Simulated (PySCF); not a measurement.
Highest occupied level (eV) of eight silicon and germanium compounds: PBE beside PBE0, computed with PySCF for isolated molecules in the bases named; differences from unrounded values. The eight are the first of their class met in an unordered collection, after screening for sound electronic states; none was chosen by its value. Each molecule has one DFT geometry for both levels.

| molecule | basis | PBE0 | PBE | difference |
|---|---|---|---|---|
| C3H7NSi, SMILES C1=CN(C1)[SiH3] | def2-TZVP | -5.96 | -4.85 | 1.10 |
| C3H7ClOSi, SMILES C=C(Cl)[Si@@H](C)O | def2-TZVP | -7.52 | -6.35 | 1.17 |
| CH5ClFNSi2, SMILES F[Si@@H]1CN[Si@H]1Cl | def2-TZVP | -7.41 | -6.08 | 1.34 |
| chloro(silyloxy)silane (ClH₅OSi₂), SMILES [SiH3]O[SiH2]Cl | def2-TZVP | -8.76 | -7.36 | 1.39 |
| Si(AsH2)(F)3 (AsF3H2Si), SMILES F[Si](F)(F)[AsH2] | def2-TZVP | -8.54 | -7.38 | 1.16 |
| C2H4Cl2Si2, SMILES C#C[Si]([SiH3])(Cl)Cl | def2-TZVP | -8.30 | -7.14 | 1.16 |
| Si(F)(Br)(OH)(NH2) (BrFH3NOSi), SMILES N[Si](O)(F)Br | def2-TZVP | -8.11 | -6.68 | 1.43 |
| CH₄Cl₂OSi, SMILES C[Si](O)(Cl)Cl | def2-TZVP | -9.00 | -7.51 | 1.49 |

PBE lies below PBE0 in 0 and above it in 8 of the eight; the mean signed difference is 1.28 and the largest 1.49 eV.
